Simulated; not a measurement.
Reactions of C$_{3}$H$_{6}$GeO, SMILES `CC#C[O][GeH3]`.

Calculated with an electronic-structure code (gas phase, PBE0-D4/def2-TZVP geometries, no zero-point term in ΔE). CBS: MP2 limit from def2 TZ/QZ plus the TZ coupled-cluster correction, frozen cores. This one scheme is used for every species. DFT in def2-TZVPP. For Ge outer-core shells are correlated without core-valence functions, which leaves a few kJ/mol of doubt a bond. Scalar relativity is left out up to krypton. One conformer a species, not always the lowest.

```json
{"reaction": "`CC#C[O][GeH3]` + `O[SiH3]` → `[SiH3][O][GeH3]` + `CC#CO`", "B2PLYP (kJ/mol)": "3", "r2SCAN-D4 (kJ/mol)": "3", "ωB97X-V (kJ/mol)": "0"}
{"reaction": "`CC#C[O][GeH3]` + `CO[SiH2]S` → `CO[SiH2][S][GeH3]` + `CC#CO`", "B2PLYP (kJ/mol)": "-9", "r2SCAN-D4 (kJ/mol)": "-17", "ωB97X-V (kJ/mol)": "-14"}
{"reaction": "`CC#C[O][GeH3]` + `C[O][ZnH]` → `[ZnH][O][GeH3]` + `CC#COC`", "B2PLYP (kJ/mol)": "-22", "r2SCAN-D4 (kJ/mol)": "-19", "ωB97X-V (kJ/mol)": "-21"}
{"reaction": "`CC#C[O][GeH3]` + `C=CN[SiH2]Cl` → `C=C[N]([GeH3])[SiH2]Cl` + `CC#CO`", "B2PLYP (kJ/mol)": "37", "r2SCAN-D4 (kJ/mol)": "33", "ωB97X-V (kJ/mol)": "31"}
{"reaction": "`CC#C[O][GeH3]` + `C[CH2][AlH][CH3]` → `[CH3][AlH][CH2][GeH3]` + `CC#COC`", "B2PLYP (kJ/mol)": "65", "r2SCAN-D4 (kJ/mol)": "62", "ωB97X-V (kJ/mol)": "63"}
{"reaction": "`CC#C[O][GeH3]` + `C=C[SiH2]S` → `C=C[SiH2][S][GeH3]` + `CC#CO`", "B2PLYP (kJ/mol)": "-5", "r2SCAN-D4 (kJ/mol)": "-15", "ωB97X-V (kJ/mol)": "-12"}
{"reaction": "`CC#C[O][GeH3]` + `CB[SiH2]O` → `O[SiH2][BH][GeH3]` + `CC#COC`", "B2PLYP (kJ/mol)": "129", "r2SCAN-D4 (kJ/mol)": "126", "ωB97X-V (kJ/mol)": "125"}
{"reaction": "`CC#C[O][GeH3]` + `N[SiH2]S` → `N[SiH2][S][GeH3]` + `CC#CO`", "B2PLYP (kJ/mol)": "-9", "r2SCAN-D4 (kJ/mol)": "-16", "ωB97X-V (kJ/mol)": "-13"}
{"reaction": "`CC#C[O][GeH3]` + H₂O → `CC#CO` + `[OH][GeH3]`", "B2PLYP (kJ/mol)": "17", "r2SCAN-D4 (kJ/mol)": "17", "ωB97X-V (kJ/mol)": "16"}
{"reaction": "`CC#C[O][GeH3]` + H₂ → `C#CC` + `[OH][GeH3]`", "B2PLYP (kJ/mol)": "-105", "r2SCAN-D4 (kJ/mol)": "-95", "ωB97X-V (kJ/mol)": "-100"}
```

(1) Give the CCSD(T)/CBS values in the same order. (An estimate is asked.)

Largest T1 diagnostic: 0.017, for `C[O][ZnH]`.

Answers

(1) Computed: 1, -18, -23, 23, 60, -17, 123, -17, 21, -111 kJ/mol.

Wall-clock times of runs on species here (2 to 14 atoms): PBE0-D4/def2-TZVPP single point (23 runs), 0.05 to 11 s each on 2 to 4 threads, plus one NVIDIA H100 GPU for 3 of the runs; wB97X-V/def2-TZVPP single point (23 runs), 0.15 to 20 s each on 2 to 4 threads, plus one NVIDIA H100 GPU for 3 of the runs; CCSD(T)/def2-TZVPP single point (21 runs), 0.1 s to 6.2 min each on 2 to 4 threads, plus one NVIDIA H100 GPU for 4 of the runs; PBE0-D4/def2-TZVP vibrational analysis (18 runs), 0.15 s to 6.4 min each on 2 to 4 threads, plus one NVIDIA H100 GPU for 2 of the runs. They ran on various AMD EPYC, Arm Neoverse and Intel Xeon processors (where recorded). Some hosts and some GPUs were shared with other jobs. The program was a development build.
